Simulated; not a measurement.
Reactions of C₂H₈GaN, SMILES `C[CH](N)[GaH2]`.

Gas-phase electronic energies from the program, PBE0-D4/def2-TZVP geometries. CCSD(T)/CBS is the MP2 limit (def2-TZVPP, def2-QZVPP) plus CCSD(T) − MP2 in def2-TZVPP, frozen cores. This one scheme is used for every species. DFT in def2-TZVPP. For Ga outer-core shells are correlated without core-valence functions, which leaves a few kJ/mol of doubt a bond. Scalar relativity is left out up to krypton. Each species was taken in one conformer, which may not be the lowest. Close contacts that the SMILES don't draw, and that count in the energies: Ga···N 2.54 Å in `C[CH](N)[GaH2]`; Ga···S 2.53 Å in `S[PH][GaH2]`; Ga···O 2.32 Å in `C[CH](O)[GaH2]`.

```
                                                             reaction  revPBE-D4 (kJ/mol)  CCSD(T)/CBS(def2) (kJ/mol)
                        `C[CH](N)[GaH2]` + HCl → `[Cl][GaH2]` + `CCN`                -148                        -157
`C[CH](N)[GaH2]` + `C=[CH][GaH][F]` → `C=[C]([GaH2])[GaH][F]` + `CCN`                 -25                         -34
                      `C[CH](N)[GaH2]` + `PS` → `S[PH][GaH2]` + `CCN`                 -92                         -93
                             `C[CH](N)[GaH2]` + H₂ → `CCN` + `[GaH3]`                 -33                         -41
                         `C[CH](N)[GaH2]` + NH₃ → `CC(N)N` + `[GaH3]`                  27                          27
                `C[CH](N)[GaH2]` + ethanol → `C[CH](O)[GaH2]` + `CCN`                   2                           0
                       `C[CH](N)[GaH2]` + NH₃ → `[NH2][GaH2]` + `CCN`                 -71                         -83
```

Largest T1 diagnostic: 0.014, for `[NH2][GaH2]`.

Wall times of runs on species here (2 to 12 atoms): revPBE-D4/def2-TZVPP single point (15 runs), 0.1 to 3.7 s each on 2 to 4 threads; PBE0-D4/def2-TZVP vibrational analysis (15 runs), 0.15 s to 3.5 min each on 2 to 4 threads, plus one NVIDIA H100 GPU for 3 of the runs. They ran on various AMD EPYC, Arm Neoverse and Intel Xeon processors (where recorded). Some hosts and some GPUs were shared, so the times are rough. The program was a development build.
